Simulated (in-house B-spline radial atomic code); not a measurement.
Configurations of Th³⁺, with energies counted from [Rn] (5f5/2)1. Method: Dirac-Hartree-Fock, average of each configuration as written, Fermi nucleus of rms radius 5.7848 fm. Calculated with a B-spline radial code for spherical atoms. Energies include first-order Breit, QED and recoil terms.

Occupations are held fixed; configurations that lie above the ionisation limit could autoionise.

| configuration | E - E(ref) (eV) | highest orbital | its <r> (bohr) |
| --- | --- | --- | --- |
| [Xe] 4f14 5d10 (5f7/2)1 6s2 (6p1/2)1 (6p3/2)4 (8p3/2)1 | 42.734 | 8p3/2 | 7.281 |
| [Xe] 4f14 (5d3/2)4 (5d5/2)5 (5f5/2)1 6s2 6p6 (7d3/2)1 | 101.25 | 7d3/2 | 5.476 |
| [Xe] 4f14 (5d3/2)4 (5d5/2)5 (5f7/2)1 6s2 6p6 (7g7/2)1 | 111.69 | 7g7/2 | 15.66 |
| [Xe] 4f14 (5d3/2)3 (5d5/2)6 (5f7/2)1 6s2 6p6 (6g7/2)1 | 116.13 | 6g7/2 | 10.84 |
| [Xe] 4f14 (5d3/2)3 (5d5/2)6 (5f5/2)1 6s2 6p6 10s1 | 116.65 | 10s1/2 | 13.71 |

Q: Order these further configurations by energy, lowest first.
A. [Rn] (10g9/2)1
B. [Xe] 4f14 5d10 (5f5/2)1 6s2 (6p1/2)2 (6p3/2)3 (7f7/2)1
C. [Xe] 4f14 5d10 (5f5/2)1 6s2 (6p1/2)1 (6p3/2)4 10s1
D. [Xe] 4f14 (5d3/2)4 (5d5/2)5 (5f5/2)1 6s2 6p6 (9p3/2)1
E. [Rn] 10s1

A: E (20.868 eV), A (24.644 eV), B (37.266 eV), C (47.668 eV), D (107.47 eV).

Q: How far above the reference does [Rn] 8s1 lie?

A: 13.307 eV; its least bound orbital is 8s1/2 with <r> = 6.151 bohr.

Cost: 12 timed runs behind this needed 1.8 to 6.3 s of wall time each (median 2.2 s), on one thread (processor not recorded).
